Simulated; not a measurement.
C$_{2}$H$_{6}$F$_{2}$OSi, SMILES `CC[Si](O)(F)F`, relaxed with RKS PBE0-D4/def2-TZVP from a PBE-D4/def2-SVP geometry. The force threshold is 0.005 eV/Å; the program also tests the step.

Charge 0, multiplicity 1.

Start:

```xyz
12

C    -1.450    0.400    0.591
C    -0.661   -0.586   -0.286
Si    1.173   -0.329   -0.210
O     1.543    1.199   -0.732
F     1.970   -1.439   -1.103
F     1.741   -0.543    1.307
H    -2.541    0.217    0.528
H    -1.264    1.448    0.281
H    -1.156    0.312    1.657
H    -0.863   -1.638    0.010
H    -0.967   -0.507   -1.352
H     2.477    1.465   -0.691
```

| step | energy (eV) | largest force (eV/Å) | largest move (Å) |
| --- | --- | --- | --- |
| 1 | -17527.3082 | 1.111 | 0.000 |
| 2 | -17527.3913 | 0.678 | 0.024 |
| 3 | -17527.4208 | 0.059 | 0.027 |
| 4 | -17527.4215 | 0.064 | 0.006 |
| 5 | -17527.4221 | 0.056 | 0.028 |
| 6 | -17527.4225 | 0.015 | 0.005 |
| 7 | -17527.4225 | 0.004 | 0.003 |

End:

```xyz
12

C    -1.441    0.398    0.589
C    -0.647   -0.578   -0.280
Si    1.172   -0.330   -0.207
O     1.545    1.164   -0.719
F     1.936   -1.415   -1.083
F     1.725   -0.542    1.270
H    -2.514    0.207    0.513
H    -1.264    1.432    0.285
H    -1.164    0.311    1.641
H    -0.851   -1.613    0.014
H    -0.951   -0.497   -1.329
H     2.455    1.462   -0.694
```

Hardware: 4 threads of an Arm Neoverse V2 on a shared host. Wall time 30 s, peak host memory 0.64 GiB.
